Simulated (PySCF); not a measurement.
Excitations are Tamm–Dancoff values on a coarser integration grid. The basis has no diffuse functions, so Rydberg states are missing or too high.

Species: C3H2O, SMILES `C#CC=O` (charge 0, multiplicity 1).

### Question
What S1 oscillator strength, brightest of the four lowest singlets (TDA) and LUMO does PySCF with TPSSh-D3(BJ)/def2-TZVP give?

### Answer

```
Quantity                                       Result
-------------------------------------------  --------
S1 oscillator strength                          0.000
brightest of the four lowest singlets (TDA)   5.92 eV
LUMO                                         -2.68 eV
```
